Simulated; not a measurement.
Spin polarisation of the 5f7 shell in neutral americium. Start: [Rn] 5f(up 3.5, down 3.5) 7s2; electrons of 5f are moved from spin down to spin up, other shells keep equal spins. Calculated with a radial shooting solver on a logarithmic mesh with Libxc functionals: scalar-relativistic Kohn-Sham, r2SCAN, spin-polarised, spherical densities, finite nucleus; meta-GGA in the generalised Kohn-Sham scheme; Fermi nuclear charge, rms radius of each element as measured or else 0.836 A^(1/3) + 0.57 fm.

\begin{tabular}{lrrrr}
moment (Bohr magnetons) & E - E(0) (eV) & e(5f up) (eV) & e(5f down) (eV) & 7s down minus up (eV) \\ \hline
0 & 0.000 & -2.427 & -2.427 & 0.000 \\
1 & -0.176 & -2.765 & -2.059 & 0.061 \\
2 & -0.706 & -3.073 & -1.662 & 0.123 \\
3 & -1.589 & -3.352 & -1.233 & 0.188 \\
4 & -2.826 & -3.597 & -0.769 & 0.256 \\
5 & -4.419 & -3.804 & -0.266 & 0.330 \\
\end{tabular}

At moment 5 the spin-polarisation energy is -4.419 eV and the 5f exchange splitting 3.538 eV, that is 0.708 eV per Bohr magneton; E = -I m^2/4 would give I = 0.707 eV.

Run times: 7 timed runs behind this needed 0.42 to 2.3 s of wall time each (median 0.44 s), on one thread (processor not recorded).
